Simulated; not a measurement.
Q: All-electron atom: Ra I in [Rn] 7s1 7f1 (not the ground configuration). All-electron calculation, scalar-relativistic Kohn-Sham, PBE, spin-unpolarised, spherical densities, finite nucleus; Fermi nuclear charge, rms radius 5.7211 fm. Program: a radial shooting solver on a logarithmic mesh with Libxc functionals. Some entries of the table are withheld. Estimate them.

orbital  occ.  eigenvalue (hartree)  <1/r> (bohr^-1)  r(max) (bohr)
1s          2             -3826.504            113.5       0.008785
2s          2             -703.4433            26.72        0.05166
2p          6             -593.0711            22.83        0.04364
3s          2             -174.6231            9.882         0.1459
3p          6             -143.5974            8.773         0.1476
3d         10                   (1)            8.181         0.1204
4s          2             -42.96069            4.293         0.3260
4p          6             -32.80350              (2)         0.3463
4d         10                   (3)            3.443         0.3502
4f         14             -10.17578            3.087            (4)
5s          2              -9.05903            1.891         0.6889
5p          6              -6.02629            1.633         0.7652
5d         10              -2.70314            1.322         0.8810
6s          2              -1.44259           0.7788          1.519
6p          6              -0.76761           0.6143          1.833
7s          1              -0.23908           0.2890          3.842
7f          1              -0.01289              (5)          35.27

A: 
(1) 3d eigenvalue (hartree): -114.7407
(2) 4p <1/r> (bohr^-1): 3.815
(3) 4d eigenvalue (hartree): -21.92889
(4) 4f r(max) (bohr): 0.3080
(5) 7f <1/r> (bohr^-1): 0.05945

Run time: the calculation behind this took 0.62 s of wall time on one thread (processor not recorded).
